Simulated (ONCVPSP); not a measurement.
Zn (Z = 30) ONCV: all-electron and pseudo phase curves

ONCVPSP 4.0.1 input, shortened (lines: element, Z, core and valence counts, functional; n l f; lmax; l rc ep ncon nbas qcut; lloc lpopt rc5 dvloc0; l nproj debl; icmod fcfact rcfact), PBE, scalar-relativistic:

```
  Zn 30.00    3    5        4      upf
    1    0    2.00
    2    0    2.00
    2    1    6.00
    3    0    2.00
    3    1    6.00
    3    2   10.00
    4    0    1.75
    4    1    0.25
    2
    0    0.95    0.00    4    9   14.50
    1    1.20    0.00    4    9   13.00
    2    1.30    0.00    4    8   11.50
    4    5    0.70    2.00
    0    3    3.40
    1    2    0.30
    2    2    0.80
    3    3.50    1.10
```

The phase is arctan(r·R′/R) of the radial function R(r), unwrapped; energies in Ha, scanned from -6 to 5 Ha. A pole is an energy at which the radial function vanishes at the test radius. The pseudo phase is shifted by a multiple of π to meet the all-electron one at the reference energy, and phase errors are pseudo minus all-electron; the curves can meet again beyond the range given. Levels narrower than the energy grid can be missing from the lists of poles.

Problem. For each channel, where are the poles, and over which energies does the pseudopotential scatter like the atom?

Solution.

```json
{"channel": "s", "radius (bohr)": "0.96", "reference energy (Ha)": "-0.23", "poles, all-electron": "-2.47", "poles, pseudo": "-2.47", "unbroken range about the reference energy with phases within 0.05 rad": "the whole range", "phase error 1 Ha above the reference energy (rad)": "+0.000"}
{"channel": "p", "radius (bohr)": "1.22", "reference energy (Ha)": "-0.05", "poles, all-electron": "-2.38", "poles, pseudo": "-2.38", "unbroken range about the reference energy with phases within 0.05 rad": "the whole range", "phase error 1 Ha above the reference energy (rad)": "+0.000"}
{"channel": "d", "radius (bohr)": "1.32", "reference energy (Ha)": "-0.40", "poles, all-electron": "0.29", "poles, pseudo": "0.29", "unbroken range about the reference energy with phases within 0.05 rad": "the whole range", "phase error 1 Ha above the reference energy (rad)": "-0.000"}
```

Phases in the p channel:

| E (Ha) | all-electron | pseudo |
| --- | --- | --- |
| -5.96 | 1.127 | 1.127 |
| -5.68 | 1.091 | 1.091 |
| -5.40 | 1.043 | 1.043 |
| -5.12 | 0.978 | 0.978 |
| -4.84 | 0.885 | 0.885 |
| -4.56 | 0.741 | 0.741 |
| -4.28 | 0.497 | 0.497 |
| -4.00 | 0.072 | 0.072 |
| -3.72 | -0.507 | -0.507 |
| -3.44 | -0.972 | -0.972 |
| -3.16 | -1.245 | -1.245 |
| -2.88 | -1.406 | -1.406 |
| -2.60 | -1.511 | -1.511 |
| -2.32 | -1.585 | -1.585 |
| -2.04 | -1.643 | -1.643 |
| -1.76 | -1.691 | -1.691 |
| -1.48 | -1.732 | -1.732 |
| -1.20 | -1.770 | -1.770 |
| -0.92 | -1.806 | -1.806 |
| -0.64 | -1.842 | -1.842 |
| -0.36 | -1.879 | -1.879 |
| -0.08 | -1.919 | -1.919 |
| 0.20 | -1.962 | -1.962 |
| 0.48 | -2.010 | -2.010 |
| 0.76 | -2.065 | -2.065 |
| 1.04 | -2.130 | -2.130 |
| 1.32 | -2.208 | -2.208 |
| 1.60 | -2.304 | -2.304 |
| 1.88 | -2.423 | -2.423 |
| 2.16 | -2.572 | -2.572 |
| 2.44 | -2.756 | -2.756 |
| 2.72 | -2.974 | -2.974 |
| 3.00 | -3.211 | -3.212 |
| 3.28 | -3.446 | -3.447 |
| 3.56 | -3.656 | -3.657 |
| 3.84 | -3.831 | -3.832 |
| 4.12 | -3.972 | -3.972 |
| 4.40 | -4.083 | -4.084 |
| 4.68 | -4.172 | -4.173 |
| 4.96 | -4.244 | -4.244 |

Cost: the ONCVPSP run behind this needed 6.3 s on one thread (processor not recorded).
